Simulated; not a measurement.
Results of a calculation; reference values are marked as such.
Effect of the nuclear size on the protactinium ion Pa+, [Rn] 5f2 7s2. Level of theory: Dirac Kohn-Sham, PBE, spin-unpolarised, spherical densities, finite nucleus; open shells are shared between the two j in proportion to 2j + 1; Fermi nuclear charge, rms radius 5.6995 fm (a radial shooting solver on a logarithmic mesh with Libxc functionals). The rms radius is varied about that value; shifts are against it.

| rms radius (fm) | total energy shift (eV) | density at nucleus (e/bohr^3) | 1s1/2 shift (meV) | 2s1/2 shift (meV) | 6s1/2 shift (meV) | 6p1/2 shift (meV) | 7s1/2 shift (meV) | 5f7/2 shift (meV) | 7p1/2 (empty) shift (meV) |
|---|---|---|---|---|---|---|---|---|---|
| 5.0384 | -70.8 | 6.126e+06 | -27500 | -4580 | -12.6 | 1.10 | -1.28 | 2.56 | 0.576 |
| 5.3689 | -35.9 | 5.915e+06 | -13900 | -2320 | -6.39 | 0.558 | -0.650 | 1.30 | 0.292 |
| 5.6995 | 0 | 5.723e+06 | 0.000 | 0.000 | 0.000 | 0.000 | 0.000 | 0.000 | 0.000 |
| 6.0814 | 42.6 | 5.522e+06 | 16600 | 2760 | 7.58 | -0.661 | 0.772 | -1.54 | -0.346 |
| 6.7254 | 117 | 5.223e+06 | 45600 | 7590 | 20.9 | -1.81 | 2.12 | -4.24 | -0.952 |

Slopes of the eigenvalues against <r^2> in GHz/fm^2, as finite differences over the two radii next to the reference (eigenvalue slopes, not the field-shift constants of lines): 1s1/2 904000, 2s1/2 151000, 6s1/2 414, 6p1/2 -36.1, 7s1/2 42.2, 5f7/2 -84.1, 7p1/2 (empty) -18.9.

Timing: 5 timed runs behind this needed 0.31 to 0.32 s of wall time each (median 0.31 s), on one thread (processor not recorded).
